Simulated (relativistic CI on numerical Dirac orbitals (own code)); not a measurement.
**Level scheme of Es IV**

Computed by Dirac-Coulomb-Breit CI, KLI orbitals optimised for each configuration, a model potential for QED, valence Slater integrals scaled by 0.7 (own radial code, finite nucleus).

CI space (outside the closed core [Rn]): 5f¹⁰.

The lowest level is 5f¹⁰ ⁵I8, with 71 % of that term; Hund's rules for 5f¹⁰ give ⁵I with J = 8, in agreement.

| No. | Configuration | Term | J | E (eV) | % | Next component (%) |
| --- | --- | --- | --- | --- | --- | --- |
| 1 | 5f¹⁰ | ⁵I | 8 | 0.0000 | 71 | 25 ³K |
| 2 | 5f¹⁰ | ³G | 5 | 1.1767 | 44 | 26 ⁵F |
| 3 | 5f¹⁰ | ⁵I | 7 | 1.3551 | 86 | 12 ³K |
| 4 | 5f¹⁰ | ³D | 2 | 1.4071 | 29 | 25 ³P |
| 5 | 5f¹⁰ | ³H | 6 | 1.5473 | 40 | 37 ⁵I |
| 6 | 5f¹⁰ | ³F | 4 | 1.9855 | 36 | 33 ⁵F |
| 7 | 5f¹⁰ | ³F | 4 | 2.1503 | 24 | 22 ³H |
| 8 | 5f¹⁰ | ³K | 8 | 2.2408 | 33 | 24 ⁵I |
| 9 | 5f¹⁰ | ⁵I | 5 | 2.3011 | 41 | 28 ⁵F |
| 10 | 5f¹⁰ | ⁵G | 6 | 2.5340 | 59 | 32 ⁵I |
| 11 | 5f¹⁰ | ⁵S | 2 | 2.5425 | 45 | 14 ³P |
| 12 | 5f¹⁰ | ³G | 4 | 2.5921 | 31 | 18 ⁵G |
| 13 | 5f¹⁰ | ⁵F | 3 | 2.7178 | 61 | 21 ³D |
| 14 | 5f¹⁰ | ³D | 1 | 2.7830 | 48 | 38 ⁵F |
| 15 | 5f¹⁰ | ⁵G | 5 | 2.9393 | 41 | 32 ⁵F |
| 16 | 5f¹⁰ | ³L | 9 | 2.9527 | 83 | 17 ³M |
| 17 | 5f¹⁰ | ³F | 2 | 3.0538 | 45 | 19 ¹D |
| 18 | 5f¹⁰ | ³K | 7 | 3.1237 | 47 | 28 ³I |
| 19 | 5f¹⁰ | ⁵I | 4 | 3.2727 | 26 | 25 ⁵D |
| 20 | 5f¹⁰ | ⁵G | 3 | 3.3684 | 37 | 37 ³F |
| 21 | 5f¹⁰ | ³M | 10 | 3.4819 | 91 | 9 ¹N |
| 22 | 5f¹⁰ | ³H | 6 | 3.5057 | 47 | 16 ⁵I |
| 23 | 5f¹⁰ | ³K | 6 | 3.7169 | 29 | 25 ¹I |
| 24 | 5f¹⁰ | ⁵G | 5 | 3.7243 | 27 | 23 ⁵I |
| 25 | 5f¹⁰ | ⁵D | 3 | 3.8743 | 33 | 33 ³F |
| 26 | 5f¹⁰ | ³P | 0 | 4.0042 | 72 | 21 ⁵D |
| 27 | 5f¹⁰ | ⁵F | 2 | 4.0200 | 51 | 17 ³P |
| 28 | 5f¹⁰ | ¹L | 8 | 4.0775 | 44 | 33 ³L |
| 29 | 5f¹⁰ | ³G | 5 | 4.0825 | 29 | 23 ³I |
| 30 | 5f¹⁰ | ¹G | 4 | 4.1592 | 39 | 20 ³H |

Energies count from the lowest computed level.

The mean weight of the leading LS term, summed over parents, in these 30 levels is 46 %, and that of the leading jj configuration (from the same eigenvectors) 73 %, so jj coupling describes them better and the LS labels are nominal.

One configuration and one scale for all Slater integrals: terms of lower spin can come out thousands of cm⁻¹ low, and their order can be wrong.

LS names give the leading component of a level, which can be under half, so a name can repeat, a term be missing and a line seem to break the LS rules.

The calculation behind this took 0.19 s (wall time) on one thread (processor not recorded).
